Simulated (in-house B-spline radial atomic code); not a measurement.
Settings and results of a run for the thorium ion Th⁴⁺ (an excited or competing configuration). Method: Dirac-Hartree-Fock, average of configuration, Fermi nucleus of rms radius 5.7848 fm. Calculated with an all-electron radial atomic-structure program (B-spline basis).

Command:
```bash
python run_scf.py task.json out
```
Settings (nuclear radius in fm, mass in u):
```
Z                90
configuration    [Xe] 4f13 5d10 6s2 6p6 10p1
hamiltonian      dirac
method           hf
spin_polarised   False
nucleus          fermi
rms_radius       5.7848
atomic_mass      232.03805
speed_of_light   137.035999084
```

Output (hartree, bohr):
```
 radial grid: 80 intervals, B-splines of order 8, outer radius 60 bohr

 iter        energy (Eh)    residual
    1      -26487.782432    1.56e+00
    2      -26493.867104    1.67e-01
    3      -26494.425709    5.30e-02
    4      -26494.474241    1.98e-02
    5      -26494.480969    5.58e-03
    6      -26494.481435    1.46e-03
    7      -26494.481472    9.56e-05
    8      -26494.481472    1.56e-05
    9      -26494.481472    4.93e-07

 total energy                    -26494.48147
 kinetic                           32028.3416
 electron-nucleus                 -67788.2699
 electron-electron                  9265.4468

 first-order corrections (not in the total)
   Gaunt                            38.8003
   retardation                      -4.1003
   frequency dependence             -0.9013
   self-energy                      30.8349
   Uehling                          -7.4337
   Wichmann-Kroll                    0.3858
   recoil                            0.0361

 orbital      occ     eigenvalue          <r>       <r^2>       <1/r>     <1/r^2>       <r^4>       r_max    small
 1s1/2      2.000     -4061.1208    0.0141042 0.000278628     117.798     37257.6 2.20485e-07    0.008454  1.21e-01
 2s1/2      2.000      -761.3315    0.0584499   0.0041178     29.6528     5803.14 3.02482e-05     0.05018  2.84e-02
 2p1/2      2.000      -732.6595    0.0475301  0.00285769     29.5668     1846.22 1.75005e-05     0.03608  2.85e-02
 2p3/2      4.000      -606.3674    0.0574465  0.00402269     22.2023     676.569  3.1852e-05     0.04471  2.43e-02
 3s1/2      2.000      -195.9722     0.151915   0.0265706     10.8273     1365.11   0.0010733      0.1414  9.73e-03
 3p1/2      2.000      -182.9928     0.143051   0.0239772     10.7229     448.826 0.000918179      0.1312  9.67e-03
 3p3/2      4.000      -153.7491      0.16084   0.0300898     8.78884      167.56  0.00142155      0.1483  8.47e-03
 3d3/2      4.000      -133.1538     0.139113   0.0227156      8.6706     94.6628 0.000911102      0.1145  8.32e-03
 3d5/2      6.000      -127.2036     0.144404   0.0243491     8.27063     84.2649  0.00103315      0.1191  8.01e-03
 4s1/2      2.000       -52.8446     0.330431    0.123304     4.63665     367.915   0.0217632       0.315  3.50e-03
 4p1/2      2.000       -46.9919     0.329337    0.123461     4.52646     119.872   0.0223246      0.3114  3.40e-03
 4p3/2      4.000       -39.2985     0.363471     0.15007     3.88445     45.8821   0.0328535      0.3439  2.97e-03
 4d3/2      4.000       -29.8864      0.36123    0.150327      3.6975     24.8163   0.0348427      0.3325  2.75e-03
 4d5/2      6.000       -28.4476     0.371735    0.158957     3.55849      22.133   0.0388457      0.3421  2.64e-03
 5s1/2      2.000       -13.7132     0.693791    0.537219     2.03528     90.7753    0.403396      0.6576  1.08e-03
 5p1/2      2.000       -11.3638     0.722612     0.58538     1.92954     28.3462    0.487853      0.6775  1.00e-03
 5p3/2      4.000        -9.5533     0.794417    0.707026     1.69967     11.0873    0.711615      0.7439  8.60e-04
 4f5/2      5.571       -16.1561     0.362711    0.153961     3.27814     13.0342   0.0422401      0.2931  2.28e-03
 4f7/2      7.429       -15.7915     0.367883    0.158226     3.22639     12.5835   0.0445009      0.2973  2.24e-03
 5d3/2      4.000        -5.9481     0.889919    0.897089     1.48581     5.27158       1.206       0.806  6.83e-04
 5d5/2      6.000        -5.6680     0.915942    0.949832     1.43456     4.69879     1.35119      0.8289  6.48e-04
 6s1/2      2.000        -3.7577      1.48984     2.46618    0.888431      19.642     8.48866       1.389  2.82e-04
 6p1/2      2.000        -2.9473      1.61583     2.90778    0.813347     5.80403     11.9275       1.494  2.43e-04
 6p3/2      4.000        -2.5739      1.77825     3.51601    0.724625     2.29557     17.3534       1.645  2.03e-04
 10p1/2     0.333        -0.2936      12.6647     178.384    0.107158    0.164009     41162.6       13.91  1.16e-05
 10p3/2     0.667        -0.2831       13.142     192.031    0.102771   0.0755287     47645.5       14.47  1.08e-05

 Slater integrals (Eh)
   F0(4f5/2,4f5/2)               2.502778
   F2(4f5/2,4f5/2)               1.289464
   F4(4f5/2,4f5/2)               0.832411
   F0(4f5/2,4f7/2)               2.484965
   F2(4f5/2,4f7/2)               1.281550
   F4(4f5/2,4f7/2)               0.827566
   G2(4f5/2,4f7/2)               1.270718
   G4(4f5/2,4f7/2)               0.820889
   G6(4f5/2,4f7/2)               0.597864
   F0(4f5/2,10p1/2)              0.104980
   G2(4f5/2,10p1/2)              0.000611
   F0(4f5/2,10p3/2)              0.101065
   F2(4f5/2,10p3/2)              0.002579
   G2(4f5/2,10p3/2)              0.000543
   G4(4f5/2,10p3/2)              0.000540
   F0(4f7/2,4f7/2)               2.467613
   F2(4f7/2,4f7/2)               1.274204
   F4(4f7/2,4f7/2)               0.823164
   F6(4f7/2,4f7/2)               0.599527
   F0(4f7/2,10p1/2)              0.104961
   G4(4f7/2,10p1/2)              0.000610
   F0(4f7/2,10p3/2)              0.101048
   F2(4f7/2,10p3/2)              0.002614
   G2(4f7/2,10p3/2)              0.000550
   (list cut)
```

Time taken, with all properties: 1.2 s on 1 thread of Intel(R) Xeon(R) 6975P-C (shared host).

For the Dirac Hamiltonian the kinetic term is c α·p + (β - 1)c².
